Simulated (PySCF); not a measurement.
An unknown is described by computed data only.

Formula: C5H4FN.

- Dipole: 2.05 D [PBE0/pcSseg-1]
- 13C NMR: chemical shifts (computed TMS as zero) by class: 166.3 (1 C), 150.7 (1 C), 144.2 (1 C), 129.1 (1 C), 127.1 (1 C) ppm [GIAO PBE0/pcSseg-1]
- NMR, other nuclei: isotropic shieldings of nuclei other than C and H, by class: -106 (1 N), 304 (1 F) ppm [GIAO PBE0/pcSseg-1]
- Couplings: largest of the computed one-bond spin–spin couplings (means over like bonds): 19F–13C -328.3, 13C–1H +191.2, 13C–1H +189.9, 13C–1H +171.5, 13C–1H +171.5, 13C–13C +73.0, 13C–13C +72.5, 13C–13C +60.5 Hz [B3LYP/pcJ-1, spin–dipole term left out for some pairs]
- Rotational structure: rotational constants A, B, C: 5.870, 2.645, 1.823 GHz [PBE0-D3(BJ)/def2-SVP]
- 1H NMR: chemical shifts (computed TMS as zero) by class: 8.70 (1 H), 8.60 (1 H), 7.38 (1 H), 7.24 (1 H) ppm [GIAO PBE0/pcSseg-1]

The electronic properties come from PySCF, for the isolated species, density fitting. Levels stand in brackets. Isolated species at its PBE0-D3(BJ)/def2-SVP geometry, gas phase. NMR classes are plain means over equivalent atoms (diastereotopic ones count apart unless rotation or inversion swaps them), as if these changed places fast.

Question: Give a SMILES that accounts for the data.

Answer: Numbering: `[F:1][c:2]1[cH:3][cH:4][cH:5][n:6][cH:7]1`. Its formula, C5H4FN, gives 4 degrees of unsaturation: 1 ring and 3 π bonds in the structure found (Kekulé form). 5 carbons fall into 5 classes; from least to most shielded: aromatic C–F carbon [C2] (166.3 ppm), aromatic CH next to a ring nitrogen [C5] (150.7 ppm), aromatic CH next to a ring nitrogen [C7] (144.2 ppm), aromatic CH carbon [C4] (129.1 ppm), aromatic CH carbon [C3] (127.1 ppm). Hydrogen classes from least to most shielded: 1 H on an aromatic CH next to a ring nitrogen, C7 (8.70 ppm), 1 H on an aromatic CH next to a ring nitrogen, C5 (8.60 ppm), 1 H on an aromatic CH carbon, C3 (7.38 ppm), 1 H on an aromatic CH carbon, C4 (7.24 ppm). The other shieldings belong to: -106 ppm, pyridine-type nitrogen [N6]; 304 ppm, aryl fluorine [F1]. The couplings run between: -328.3 Hz, aryl fluorine [F1] and aromatic C–F carbon [C2]; +191.2 Hz, aromatic CH next to a ring nitrogen [C7] and its hydrogen; +189.9 Hz, aromatic CH next to a ring nitrogen [C5] and its hydrogen; +171.5 Hz, aromatic CH carbon [C3] and its hydrogen; +171.5 Hz, aromatic CH carbon [C4] and its hydrogen; +73.0 Hz, aromatic C–F carbon [C2] and aromatic CH carbon [C3]; +72.5 Hz, aromatic C–F carbon [C2] and aromatic CH next to a ring nitrogen [C7]; +60.5 Hz, aromatic CH carbon [C3] and aromatic CH carbon [C4]. The optimised geometry has point group Cs and is an asymmetric top. Structure: 3-fluoropyridine, `Fc1cccnc1`. Computed isomers that give other values at the same levels: `Fc1ccccn1` (13C chemical shifts (computed TMS as zero) by class: 170.5 (1 C), 154.6 (1 C), 145.8 (1 C), 125.3 (1 C), 114.0 (1 C) ppm). The assignments are read from this structure; whether some other isomer fits the data as well wasn't checked.

Wall-clock times with 11 atoms in the input: PBE0/pcSseg-1 NMR shielding (2 runs), 14 to 27 s each; B3LYP/pcJ-1 indirect spin-spin coupling, 32 s; PBE0-D3(BJ)/def2-SVP geometry optimisation, 59 s. They ran on one thread of Intel Xeon at 2.3 GHz (where recorded). This isn't a like-for-like benchmark. Some hosts were shared with other jobs.
